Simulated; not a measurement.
Reactions of C$_{2}$H$_{7}$ClO$_{2}$Si$_{2}$ (`C=C[SiH](O)[SiH](O)Cl`).

Isolated molecules relaxed with PBE0-D4/def2-TZVP; ΔE leaves out vibrations. CCSD(T)/CBS is the MP2 limit (def2-TZVPP, def2-QZVPP) plus CCSD(T) − MP2 in def2-TZVPP, frozen cores. This one scheme is used for every species, atoms too. DFT in def2-TZVPP. B3LYP here is the variant with VWN-RPA as its local correlation; programs differ in this. No spin–orbit coupling; open shells (•) take unrestricted orbitals. Spin–orbit coupling would lower the free atoms: a little for C, Cl, O, Si. Each species was taken in one conformer, which may not be the lowest.

```tsv
reaction	B3LYP-D4 (eV)	ωB97X-V (eV)	PBE-D4 (eV)	MP2/CBS(def2) (eV)	CCSD(T)/CBS(def2) (eV)
`C=C[Si@H](O)[Si@@H](O)Cl` → 2 C• + Cl• + 7 H• + 2 O• + 2 Si•	55.18	55.55	56.18	56.71	55.55
`C=C[Si@H](O)[Si@@H](O)Cl` + HCl → `O[Si@@H](Cl)[Si@@H](O)Cl` + `C=C`	-1.09	-1.09	-1.06	-1.11	-1.08
`C=C[Si@H](O)[Si@@H](O)Cl` → `O[SiH]Cl`• + `C=C[SiH]O`•	3.19	3.46	3.13	3.64	3.46
`C=C[Si@H](O)[Si@@H](O)Cl` + CH₄ → `C[Si@@H](O)[Si@H](O)Cl` + `C=C`	0.12	0.09	0.11	0.11	0.09
`C=C[Si@H](O)[Si@@H](O)Cl` + H–F → `O[Si@H](Cl)[Si@@H](O)F` + `C=C`	-1.51	-1.52	-1.40	-1.43	-1.46
`C=C[Si@H](O)[Si@@H](O)Cl` + H₂ → `C=C[SiH](O)[SiH2]O` + HCl	1.00	0.98	1.01	1.10	0.99
`C=C[Si@H](O)[Si@@H](O)Cl` + NH₃ → `N[SiH](O)Cl` + `C=C[SiH2]O`	-0.79	-0.84	-0.63	-0.91	-0.85
`C=C[Si@H](O)[Si@@H](O)Cl` + `N[SiH](O)Cl` → `O[Si@@H](Cl)N[Si@@H](O)Cl` + `C=C[SiH2]O`	-0.92	-0.93	-0.74	-1.02	-0.96
`C=C[Si@H](O)[Si@@H](O)Cl` + `O=CO` → `C=COC=O` + `O[SiH2][SiH](O)Cl`	0.81	0.80	0.81	0.93	0.88
`C=C[Si@H](O)[Si@@H](O)Cl` + H–F → `C=C[Si@@H](O)[Si@@H](O)F` + HCl	-0.43	-0.43	-0.34	-0.32	-0.39
```

Largest T1 diagnostic: 0.027, for `C=C[SiH]O`•, so its coupled-cluster energy is less sure.

Wall times of runs on species here (2 to 14 atoms): PBE0-D4/def2-TZVPP single point (20 runs), 0.05 to 5.5 s each on 2 to 4 threads, plus one NVIDIA H100 GPU for 6 of the runs; PBE0-D4/def2-TZVP vibrational analysis (13 runs), 0.15 s to 4 min each on 2 to 4 threads. They ran on various AMD EPYC and Arm Neoverse processors (where recorded). Some hosts and some GPUs were shared with other jobs. The program was a development build.
